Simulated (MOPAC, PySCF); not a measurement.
C₃H₇N, SMILES `C=CCN`, neutral singlet in the gas phase. 

Z-matrix (Å, degrees):
```
C
C 1 1.3283
H 2 1.0832 1 121.48
H 2 1.0857 3 116.91 1 -180.00
H 1 1.0900 2 119.19 3 0.00
C 1 1.5035 5 115.01 2 180.00
H 6 1.0978 1 108.49 5 -56.61
H 6 1.0978 7 104.73 1 -115.70
N 6 1.4539 7 108.19 8 -115.23
H 9 1.0152 6 109.98 7 -65.11
H 9 1.0152 10 106.38 6 119.06
```
Charge 0, spin multiplicity 1.

All levels are single points at this geometry (r2SCAN-D4/def2-TZVP); Pople sets use spherical d functions. Orbital energies aren't observables, and empty levels follow the basis.

HF/STO-3G in PySCF gives gap (eV) = 17.21.

Question: Estimate the gap (eV) from each of these levels: PBE-D3(BJ)/def2-TZVP in PySCF; r2SCAN-D4/def2-TZVP in PySCF; B3LYP/3-21G in PySCF; B3LYP/6-31G* in PySCF; BP86/6-31G* in PySCF; PBE/6-31G* in PySCF; SVWN5/6-31G* in PySCF; HF/3-21G in PySCF; HF/6-31G* in PySCF; AM1 in MOPAC; PM3 in MOPAC; PM6 in MOPAC.

Answer: 
| level | gap (eV) |
|---|---|
| PBE-D3(BJ)/def2-TZVP in PySCF | 4.89 |
| r2SCAN-D4/def2-TZVP in PySCF | 5.46 |
| B3LYP/3-21G in PySCF | 6.71 |
| B3LYP/6-31G* in PySCF | 7.15 |
| BP86/6-31G* in PySCF | 5.01 |
| PBE/6-31G* in PySCF | 4.99 |
| SVWN5/6-31G* in PySCF | 4.89 |
| HF/3-21G in PySCF | 14.98 |
| HF/6-31G* in PySCF | 14.86 |
| AM1 in MOPAC | 11.25 |
| PM3 in MOPAC | 10.56 |
| PM6 in MOPAC | 10.59 |
